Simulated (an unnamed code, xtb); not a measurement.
# Relative energy of two structures of CH3AlF2Ga+

Structure a: a singlet given by its coordinates. Structure b: a singlet given by its coordinates. Both are isolated ions in the gas phase, relaxed with PBE0-D3(BJ)/def2-SVP.

a (Å):

| atom | x (Å) | y (Å) | z (Å) |
| --- | --- | --- | --- |
| C | 0.2404 | 0.4976 | 1.0314 |
| Al | -1.1091 | -0.6072 | 1.8772 |
| F | -2.6790 | -0.7791 | 2.2784 |
| F | 0.0694 | -1.8408 | 2.2901 |
| Ga | 1.6490 | -0.7733 | 1.4179 |
| H | 0.4216 | 1.4813 | 1.4991 |
| H | 0.1146 | 0.6691 | -0.0521 |
| H | 2.9231 | -1.6032 | 1.6001 |

Close contacts (Å): C1–Al2 1.94, C1–Ga5 1.94, Al2–F3 1.63, Al2–F4 1.76, Al2–Ga5 2.80, F4–Ga5 2.10, C1–H6 1.10, C1–H7 1.10, Ga5–H8 1.53.

b (Å):

```xyz
8

C    -1.2830    0.1228    1.6828
Al   -1.0352   -0.8097    0.0381
F    -0.1662   -2.0098   -0.6749
F    -3.2918    0.0639   -3.5695
Ga   -2.4330   -0.2365   -2.1187
H    -1.0932    1.2009    1.5547
H    -2.3132   -0.0056    2.0533
H    -0.5832   -0.2741    2.4361
```

Close contacts (Å): C1–Al2 1.91, Al2–F3 1.64, Al2–Ga5 2.63, F4–Ga5 1.71, C1–H6 1.10, C1–H7 1.10, C1–H8 1.10.

Problem. Estimate which is lower in electronic energy at CCSD(T)/def2-SVP + ΔMP2/def2-TZVPP, and by roughly how much.

Solution. The CCSD(T)/def2-SVP + ΔMP2/def2-TZVPP calculation puts structure a lower, by 71.6 kJ/mol.

How the difference moves with the method:

| level | geometry | E(b) − E(a) (kJ/mol) | departure from the last row (kJ/mol) | job, with rough time for the two |
| --- | --- | --- | --- | --- |
| PBE0-D3(BJ)/def2-SVP | PBE0-D3(BJ)/def2-SVP | +68.8 | −2.9 | optimisation, 2.1 min |
| HF/def2-SVP | PBE0-D3(BJ)/def2-SVP | +72.7 | +1.1 | part of the CCSD(T) run |
| MP2/def2-SVP | PBE0-D3(BJ)/def2-SVP | +85.3 | +13.7 | part of the CCSD(T) run |
| CCSD(T)/def2-SVP | PBE0-D3(BJ)/def2-SVP | +75.8 | +4.2 | single point |
| CCSD(T)/def2-SVP + ΔMP2/def2-TZVPP | PBE0-D3(BJ)/def2-SVP | +71.6 |  | single point, 32 s |

The levels shown agree on the order. The largest departure from CCSD(T)/def2-SVP + ΔMP2/def2-TZVPP is that of MP2/def2-SVP, 13.7 kJ/mol. Levels run at GFN2-xTB geometries aren't shown. The last row adds to CCSD(T) the change of the MP2 difference between the two basis sets, here −4.2 kJ/mol.

With harmonic frequencies from PBE0-D3(BJ)/def2-SVP (ideal gas, rigid rotor, one conformer each, 298.15 K, 1 atm): on the last row, ΔE + ΔZPE = +78.0 kJ/mol. A mode under 50 cm⁻¹ makes harmonic enthalpies and free energies unreliable, so none is given.

The correlated steps freeze 17 core orbitals; the filled d shell of Ga is correlated, in a basis made for valence electrons. Programs: unnamed code; the last row on 2 threads of Intel(R) Xeon(R) Platinum 8259CL CPU @ 2.50GHz (Skylake/Cascade Lake) on a shared host.

Hardware: 14 timed runs behind this (inputs of 8 atoms), on 2 threads of Intel Xeon Platinum 8259CL (Skylake/Cascade Lake). The machines were shared with other jobs. The unnamed code was a development build.
